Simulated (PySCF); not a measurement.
**CH6ClFGeOSi**

The system: CH6ClFGeOSi, a small molecule; neutral, singlet. The structure, one conformer, was relaxed in the gas phase by PBE0-D3(BJ)/def2-SVP. No frequency run checks that it is a minimum.

SMILES: [OH][Ge]([F])([Cl])[CH2][SiH3]

```xyz
12

Ge    1.273    0.056    0.542
C    -0.520   -0.603    0.652
Si   -1.666    0.058   -0.702
O     1.744    0.200   -1.140
F     2.402   -1.009    1.316
Cl    1.536    1.948    1.520
H    -0.473   -1.704    0.611
H    -0.911   -0.323    1.643
H    -3.070   -0.337   -0.377
H    -1.287   -0.511   -2.025
H    -1.576    1.547   -0.748
H     2.586    0.649   -1.278
```
Atom numbers follow the order of the file, from 1.

Shieldings: GIAO PBE0/pcSseg-1. Shifts are against computed references at the same level: C TMS (σ 184.4 ppm), H TMS (σ 31.27 ppm), Si TMS (σ 352.0 ppm). Core levels by delta-SCF with SCAN, pcX-2 on the ionised atom and pcseg-1 elsewhere, spin-free X2C (2p3/2 is the spin-free 2p value less a third of a first-order spin-orbit splitting); from the vacuum level, for chosen atoms.

**Question.** Give the shieldings and core levels atom by atom.

**Answer.** 
```csv
atoms,bonded to,σ (ppm),δ (ppm),core level (eV)
Ge1,1 C + 1 Cl + 1 F + 1 O,1248.3,-,-
C2,1 Ge + 1 Si + 2 H,186.7,-2.3,1s 290.94
Si3,1 C + 3 H,421.4,-69.4,2p3/2 107.16
O4,1 Ge + 1 H,254.1,-,1s 538.76
F5,1 Ge,297.5,-,1s 691.48
Cl6,1 Ge,871.4,-,2p3/2 205.93
H7,1 C,30.51,0.76,-
H8,1 C,30.75,0.52,-
H9 H10 H11,1 Si,27.12,4.15,-
H12,1 O,29.17,2.10,-
```

Values are those of this one static structure, with the three H of a rotating XH3 group averaged; atoms that internal rotation interchanges would show their mean in an NMR spectrum.

**Question.** By CAM-B3LYP/def2-SVPD (TDDFT singlets, Tamm-Dancoff triplets, ionisation by delta-SCF), where does absorption start, and what does vertical ionisation take?

**Answer.** The lowest singlet lies at 7.49 eV (f 0.036), the strongest of the first 6 at 8.27 eV (f 0.108), the lowest triplet at 6.95 eV; vertical ionisation takes 11.47 eV.

Shieldings and excitations lack spin-orbit coupling, which matters at and next to atoms heavier than Zn.

The 3 runs behind this took 6.4 min in all, one thread each of Arm Neoverse V1 on a shared host, launched as `OMP_NUM_THREADS=1 python cluster_run.py task.json out`.
